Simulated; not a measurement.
A set of 12 reactions (ligand exchange), with CCSD(T)/CBS values in kJ/mol:

| reaction | ΔE |
| --- | --- |
| `N=C(S)N[SiH2]O` + H–F → `N=C(S)N[SiH2]F` + H₂O | -54.0 |
| `CB[SiH2][AlH2]` + PH₃ → `[AlH2][SiH2]P` + `BC` | -25.5 |
| `C[SiH](O)[Si](O)(O)O` + NH₃ → `C[SiH](N)O` + `O[SiH](O)O` | -84.2 |
| `C[Si](F)(F)Cl` + H–F → `C[Si](F)(F)F` + HCl | -52.8 |
| `C[SiH](N)[AlH][Cl]` + HCl → `[Cl][AlH][Cl]` + `C[SiH2]N` | -170.0 |
| `BC[SiH](C)Cl` + `C=N` → `C=N[SiH](C)Cl` + `BC` | -32.9 |
| `BC[SiH](C)Cl` + `N=C=O` → `C[SiH](Cl)N=C=O` + `BC` | -79.1 |
| `N[B]([SiH3])[GeH3]` + `[OH][Mg][N]([SiH3])[SiH3]` → `[SiH3][O][Mg][N]([SiH3])[SiH3]` + `N[BH][GeH3]` | -136.3 |
| `C[Se]C` + `[AsH3]` → `C[Se][AsH2]` + CH₄ | -82.0 |
| `[NH2][Al]([OH])[CH2][SiH3]` + `[OH][Sc]([F])[F]` → `[F][Sc]([F])[O][SiH3]` + `[CH3][Al]([NH2])[OH]` | -101.1 |
| `CBNCF` + H–F → `CBF` + `NCF` | -12.6 |
| `F[CH2][SnH2][Br]` + NH₃ → `[NH2][SnH2][Br]` + `CF` | -30.4 |

Program: an electronic-structure code. Geometries: PBE0-D4/def2-TZVP. ΔE: electronic, gas phase. CCSD(T)/CBS is the MP2 limit (def2-TZVPP, def2-QZVPP) plus CCSD(T) − MP2 in def2-TZVPP, frozen cores. This one scheme is used for every species. Functionals use def2-TZVPP. def2 core potentials past Kr. For As, Br, Ge, Mg, Sc, Se, Sn outer-core shells are correlated without core-valence functions, which leaves a few kJ/mol of doubt a bond. Scalar relativity is left out up to krypton. Each species was taken in one conformer, which may not be the lowest.

Problem. Give the mean, mean absolute and largest difference (level minus CCSD(T)/CBS, kJ/mol) for: r2SCAN-D4, PBE0-D4, ωB97M-V, B2PLYP, r2SCAN, PBE0, HF/def2-TZVPP, MP2/def2-TZVPP, CCSD(T)/def2-TZVPP, HF/def2-QZVPP, MP2/def2-QZVPP, SCS-MP2/def2-QZVPP, HF/CBS(def2), CCSD/CBS(def2). (Estimate.)

Solution. The program gave:
| level | mean | mean absolute | largest |
| --- | --- | --- | --- |
| r2SCAN-D4 | 0.4 | 4.1 | -10.1 |
| PBE0-D4 | 6.2 | 7.3 | 17.8 |
| ωB97M-V | -0.4 | 2.5 | -8.0 |
| B2PLYP | -4.3 | 4.3 | -10.8 |
| r2SCAN | -0.4 | 4.1 | -11.6 |
| PBE0 | 3.9 | 5.5 | 14.9 |
| HF/def2-TZVPP | -16.9 | 17.0 | -28.2 |
| MP2/def2-TZVPP | -1.5 | 2.7 | -7.1 |
| CCSD(T)/def2-TZVPP | 1.0 | 2.2 | 4.7 |
| HF/def2-QZVPP | -18.1 | 18.2 | -31.3 |
| MP2/def2-QZVPP | -2.5 | 3.6 | -9.3 |
| SCS-MP2/def2-QZVPP | -5.1 | 5.2 | -10.1 |
| HF/CBS(def2) | -18.2 | 18.3 | -31.7 |
| CCSD/CBS(def2) | -2.3 | 2.4 | -4.1 |

The largest T1 diagnostic in the set is 0.018, for `N=C=O` (customary mark 0.02).

CCSD(T)/CBS is a level of theory with its own doubt, and the functionals carry their triple-zeta basis error, so these figures describe this set and don't rank the functionals.

Wall times of runs on species here (2 to 15 atoms): PBE0-D4/def2-TZVPP single point (41 runs), 0.15 to 11 s each on 2 to 4 threads, plus one NVIDIA H100 GPU for 3 of the runs; wB97M-V/def2-TZVPP single point (41 runs), 0.55 to 21 s each on 2 to 4 threads, plus one NVIDIA H100 GPU for 3 of the runs; MP2/def2-QZVPP single point (28 runs), 4.1 to 39 s each on 2 to 4 threads, plus one NVIDIA H100 GPU for 3 of the runs; PBE0-D4/def2-TZVP vibrational analysis (33 runs), 0.8 s to 4.4 min each on 2 to 4 threads, plus one NVIDIA H100 GPU for one of the runs. They ran on various AMD EPYC, Arm Neoverse and Intel Xeon processors (where recorded). Some hosts and some GPUs were shared, so the times are rough. The program was a development build.
